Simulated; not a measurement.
The structure below was handed to an optimiser as a first guess. [HOSi]+ (intended: bonds O1–Si2, Si2–H3), every atom displaced at random, sigma 0.20 A.

```xyz
3

O      1.6054     0.2082    -0.0586
Si    -0.1925    -0.3270    -0.0783
H     -1.4129     0.1188     0.1368
```
Charge +1, spin multiplicity 1.

Q: Describe the outcome of relaxing it with frozen-core CCSD(T)/def2-TZVP, restricted.

A: After 8 energy evaluations the energy has fallen by 245.3 kJ/mol and the intended bonds are there. The end point (C∞v): minimum.

Final geometry:
```xyz
3

O      1.4909     0.0176    -0.1041
Si    -0.0064    -0.0001     0.0004
H     -1.4844    -0.0175     0.1035
```

Another start of this set ends 266.8 kJ/mol lower at this level (bonds 1 H–O, 1 O–Si; C∞v). The T1 diagnostic is 0.032, a warning sign for a single-reference method. Bonds are judged by distance (1.2 times the sum of covalent radii, 1.32 for bridging hydrogen, 1.5 where pieces are held stiffly; atoms across a flat four-ring of two O, N, S or halogen bridges, and doubly bridged s-block atoms, are not joined).
